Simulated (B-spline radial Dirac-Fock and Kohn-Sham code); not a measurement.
**3p3/2 emission of Sg⁶⁺**

System: the Sg⁶⁺ ion, [Rn] 5f14 (predicted ground configuration).

These are calculated numbers from an atomic code on a B-spline grid; the model is independent-particle radiative and Coulomb Auger rates from relativistic LDA hole-state orbitals, with Dirac-Fock energies.

```csv
line,multipole,energy (eV),width (meV),share (%)
M3-M4,E1,724.1,0.216,0.0660
M3-M5,E1,1065.8,6.76,2.07
M3-N1,E1,3914.8,54.3,16.6
M3-N2,E2,4140.4,0.214,0.0654
M3-N3,E2,4671.3,0.189,0.0577
M3-N4,E1,5020.8,23.5,7.19
Mγ (M3-N5),E1,5111.4,169,51.6
M3-N6,E2,5572.4,0.576,0.176
M3-N7,E2,5597.7,3.44,1.05
M3-O1,E1,5758.4,14.9,4.55
M3-O2,E2,5856.4,0.0534,0.0163
M3-O3,E2,5998.5,0.0593,0.0181
M3-O4,E1,6142.5,6.00,1.83
M3-O5,E1,6163.5,44.4,13.6
M3-P1,E1,6267.6,3.30,1.01
M3-O6,E2,6330.5,0.0631,0.0193
M3-O7,E2,6334.1,0.385,0.118
```

The listed lines hold 100.0 % of the radiative rate. The radiative width is 0.327 eV in the length form and 0.326 eV in the velocity form; the two differ because the transition energies are not eigenvalue differences of the potential that gave the orbitals.
